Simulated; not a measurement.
Breaking the B1–H2 bond in BClH2 (SMILES BCl) (multiplicity 1 held, fragments rigid). Energies count from the point at 1.185 Å.
Geometry at that point (charge 0, multiplicity 1):
```
atom    x (Å)    y (Å)    z (Å)
----  -------  -------  -------
B     -0.0167  -0.3990  -1.1183
H     -1.0656  -0.4900  -1.6631
H      1.0164  -0.6832  -1.6253
Cl     0.0078   0.1864   0.5224
```

R- and RO- levels are restricted; in cc, def2 and unpolarised 6-31G sets they are followed outwards from rest. Active spaces are followed from a long bond inwards. Curves can end on different states.

Correlated levels freeze the cores.

Programs: an electronic-structure code with Gaussian orbitals. Values without a source in brackets are computed.

Task: What energy at R = 3.793 Å does FIC-MRCISD+Q on CASSCF(2,2)/cc-pV(T+d)Z give?

Result: 4.70 eV

Task: What is the computed energy at R = 3.793 Å (R-PBE/cc-pV(T+d)Z)?

Result: 5.56 eV

Task: What is the computed energy at R = 3.793 Å (SC-NEVPT2 on CASSCF(2,2)/cc-pV(T+d)Z)?

Result: 4.56 eV

Doubts at one or more of the structures used: a restricted determinant that unrestricted orbitals would lower (R-PBE/cc-pV(T+d)Z).
